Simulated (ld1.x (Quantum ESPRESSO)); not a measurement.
**Scattering properties, PAW potential for Fm (Z = 100)**

fermium, PAW, made with ld1.x (Quantum ESPRESSO) 7.5 (PBE, scalar-relativistic). Core [Xe] 4f14, reference 5d10 5f11 6s2 6p6 6d1 7s2 7p0. Waves: 6s (bound): rcut 1.60, rcutus 1.95 bohr; 7s (bound): rcut 1.60, rcutus 1.95 bohr; 6p (bound): rcut 2.15, rcutus 2.30 bohr; 7p (bound, empty): rcut 2.15, rcutus 2.30 bohr; 5d (bound): rcut 0.95, rcutus 1.10 bohr; 6d (bound): rcut 0.95, rcutus 1.10 bohr; 5f (bound): rcut 1.15, rcutus 1.45 bohr; 5f channel at -0.25 Ry: rcut 1.15, rcutus 1.45 bohr. Local part: all-electron potential smoothed inside 1.55 bohr (lloc = -2). Core correction: Bessel-smoothed model core, default radius (core density twice the valence density). Augmentation charge: BESSEL, radius 0.80 bohr.

The phase is arctan(r·u′/u) with u = r·R(r), unwrapped; energies in Ry, scanned from -12 to 5 Ry. A pole is an energy at which the radial function vanishes at the test radius. The pseudo phase is shifted by a multiple of π to meet the all-electron one at the reference energy, and phase errors are pseudo minus all-electron; the curves can meet again beyond the range given. Levels narrower than the energy grid can be missing from the lists of poles.

```
channel  radius (bohr)  reference energy (Ry)  poles, all-electron       poles, pseudo  unbroken range about the reference energy with phases within 0.05 rad  phase error 1 Ry above the reference energy (rad)
      s           2.49                  -0.36          -4.62, 4.16  -4.61, -3.34, 1.48                                                            -1.9 to 0.0                                             -0.337
      p           2.49                  -0.08                -1.61               -1.61                                                              below 2.4                                             +0.000
      d           2.49                  -0.12                 1.65                1.65                                                        the whole range                                             -0.000
      f           2.49                  -0.72                -0.61               -0.61                                                        the whole range                                             -0.000
```

The ghost test of this file was not conclusive. Its overlap operator is not positive definite in a basis up to 400 Ry (lowest eigenvalue s -0.54), so the file is unfit for use: the generalised eigenproblem breaks down once the basis is large enough, and its test numbers describe a broken file.

Phases in the f channel:

| E (Ry) | all-electron | pseudo |
| --- | --- | --- |
| -12.00 | 1.458 | 1.458 |
| -11.76 | 1.457 | 1.457 |
| -11.52 | 1.456 | 1.456 |
| -11.28 | 1.455 | 1.455 |
| -11.04 | 1.454 | 1.454 |
| -10.80 | 1.453 | 1.453 |
| -10.56 | 1.451 | 1.451 |
| -10.32 | 1.450 | 1.450 |
| -10.08 | 1.449 | 1.449 |
| -9.84 | 1.447 | 1.447 |
| -9.60 | 1.446 | 1.446 |
| -9.36 | 1.444 | 1.444 |
| -9.12 | 1.443 | 1.443 |
| -8.88 | 1.441 | 1.441 |
| -8.64 | 1.440 | 1.440 |
| -8.40 | 1.438 | 1.438 |
| -8.16 | 1.436 | 1.436 |
| -7.92 | 1.434 | 1.434 |
| -7.68 | 1.433 | 1.433 |
| -7.44 | 1.430 | 1.430 |
| -7.20 | 1.428 | 1.428 |
| -6.96 | 1.426 | 1.426 |
| -6.72 | 1.424 | 1.424 |
| -6.48 | 1.421 | 1.421 |
| -6.24 | 1.419 | 1.419 |
| -6.00 | 1.416 | 1.416 |
| -5.76 | 1.413 | 1.413 |
| -5.52 | 1.410 | 1.410 |
| -5.28 | 1.407 | 1.407 |
| -5.04 | 1.404 | 1.404 |
| -4.80 | 1.400 | 1.400 |
| -4.56 | 1.396 | 1.396 |
| -4.32 | 1.392 | 1.392 |
| -4.08 | 1.387 | 1.387 |
| -3.84 | 1.382 | 1.382 |
| -3.60 | 1.377 | 1.377 |
| -3.36 | 1.371 | 1.371 |
| -3.12 | 1.364 | 1.364 |
| -2.88 | 1.357 | 1.357 |
| -2.64 | 1.349 | 1.349 |
| -2.40 | 1.339 | 1.339 |
| -2.16 | 1.327 | 1.327 |
| -1.92 | 1.313 | 1.313 |
| -1.68 | 1.294 | 1.294 |
| -1.44 | 1.266 | 1.266 |
| -1.20 | 1.215 | 1.215 |
| -0.96 | 1.057 | 1.057 |
| -0.72 | -1.189 | -1.188 |
| -0.48 | -1.697 | -1.696 |
| -0.24 | -1.782 | -1.782 |
| 0.00 | -1.828 | -1.828 |
| 0.24 | -1.866 | -1.866 |
| 0.48 | -1.904 | -1.904 |
| 0.72 | -1.946 | -1.946 |
| 0.96 | -1.996 | -1.997 |
| 1.20 | -2.061 | -2.062 |
| 1.44 | -2.149 | -2.150 |
| 1.68 | -2.275 | -2.276 |
| 1.92 | -2.465 | -2.468 |
| 2.16 | -2.762 | -2.767 |
| 2.40 | -3.181 | -3.188 |
| 2.64 | -3.623 | -3.630 |
| 2.88 | -3.957 | -3.962 |
| 3.12 | -4.174 | -4.178 |
| 3.36 | -4.315 | -4.318 |
| 3.60 | -4.411 | -4.414 |
| 3.84 | -4.480 | -4.482 |
| 4.08 | -4.533 | -4.534 |
| 4.32 | -4.574 | -4.575 |
| 4.56 | -4.607 | -4.609 |
| 4.80 | -4.635 | -4.636 |

Timing: the run behind this took 4.6 s on one thread (processor not recorded).
